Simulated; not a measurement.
Isoelectronic series with 7 electrons, all held in the configuration [He] 2s2 2p3, which need not be the ground one along the series. All-electron calculation, scalar-relativistic Kohn-Sham, LDA (Slater exchange, Perdew-Wang correlation), spin-unpolarised, spherical densities, point nucleus. Program: a radial shooting solver on a logarithmic mesh with Libxc functionals. Total energies (hartree) and mean radii <r> (bohr):

ion	E (hartree)	2p	2s
N	-54.05457	1.481	1.329
P8+	-304.71197	0.4254	0.4775
V16+	-766.76785	0.2516	0.2896
Ga24+	-1444.89512	0.1782	0.2068
Ag40+	-3480.79454	0.1117	0.1295
Cs48+	-4861.8818	0.09369	0.1080
Eu56+	-6507.1579	0.08038	0.09198
Lu64+	-8439.9368	0.07013	0.07940
Au72+	-10691.3743	0.06195	0.06919
Fr80+	-13304.0535	0.05526	0.06064
Am88+	-16338.2730	0.04968	0.05328
Lr96+	-19884.0336	0.04492	0.04678
Rg104+	-24086.7315	0.04082	0.04085

Cost: 13 timed runs behind this took 0.04 to 0.06 s of wall time each (median 0.05 s), on one thread (processor not recorded).
